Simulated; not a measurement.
Ti3+, configuration [Ne] 3s1.5 3p6 3d1 4s0.5 (fractional occupations, a model configuration). All-electron calculation, non-relativistic Kohn-Sham, BLYP, spin-polarised, spherical densities, point nucleus; open shells are filled with parallel spins first. Program: a radial shooting solver on a logarithmic mesh with Libxc functionals.

X-ray form factor f0, the Fourier transform of the density (f0(0) = 19):

sin(theta)/lambda (1/angstrom)  f0 (electrons)
0.05                                    18.717
0.1                                     17.939
0.15                                    16.831
0.2                                     15.564
0.25                                    14.265
0.3                                     13.014
0.4                                     10.826
0.5                                      9.178
0.6                                      8.032
0.8                                      6.661
1                                        5.717
1.25                                     4.620
1.5                                      3.630
2                                        2.275

Run time: the run behind this took 0.15 s of wall time on one thread (processor not recorded).
